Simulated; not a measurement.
One elementary step

Start structure (Si$_{2}$NH$_{9}$O, singlet), relaxed at PBE0-D4/def2-TZVP:

```
13
angstrom
Si -0.8014 1.0309 0.2697
O 0.6119 1.5136 1.0153
H -0.8473 1.5156 -1.1377
H -1.9112 1.7336 0.9909
Si -1.0802 -1.2868 0.3587
H 1.9305 -1.2506 -0.9310
N 1.4876 -0.3433 -1.0000
H 0.5087 2.2563 1.6112
H -2.3340 -1.6533 1.0862
H -1.1826 -1.8660 -1.0069
H 0.0459 -1.9282 1.0898
H 1.5881 -0.0198 -1.9536
H 1.9840 0.2980 -0.3926
```

The step: Si₂H₆O ([OH][SiH2][SiH3]) + NH₃ → Si₂NH₇ ([NH2][SiH2][SiH3]) + H₂O; bonds formed: Si1–N7, O2–H6; bonds broken: Si1–O2, H6–N7. Program: an electronic-structure code. Basis: def2-TZVPP and def2-QZVPP. Cores are frozen in the correlated methods. Extrapolation: Hartree–Fock as exp(−7.88 √X), correlation as X^−2.97. Energies below are by CCSD(T) at an estimated basis limit (MP2 extrapolated from triple and quadruple zeta, plus CCSD(T) − MP2 in triple zeta).

Question: What are the electronic barrier and the energy of the step, from the start structure to the end structure? (Judge from chemistry; the value comes from the calculation.)

Answer: The calculation gives: Barrier 1.471 eV; step energy 0.352 eV (uphill); reverse barrier, their difference, 1.119 eV. Barrier and step energy count from the start structure, the reverse barrier from the end structure.

The saddle point: One imaginary mode of 967i cm⁻¹.
```
  pair  start (Å)  saddle (Å)  end (Å)
Si1–N7       2.96        1.88     1.75
 O2–H6       3.63        1.30     0.97
Si1–O2       1.67        2.10     3.47
 H6–N7       1.01        1.19     1.95
```

Zero-point energy (harmonic, PBE0-D4): ZPE is 2.527 eV at the start and 2.460 eV at the saddle, so the barrier goes from 1.471 to 1.404 eV.

T1 diagnostic: at most 0.013.

Labels in which every atom is bracketed show which atoms are joined, not bond orders.

For scale, one of the runs: CCSD(T)/def2-TZVPP, 272 basis functions, launched by `dft run in.yaml --threads 8 --pin off --events-out ev --progress --plain --max-ram 19148MiB`. Hardware: 8 CPU threads of an AMD EPYC 9R45, shared host. Wall time 27 s; peak host memory 6.9 GiB.
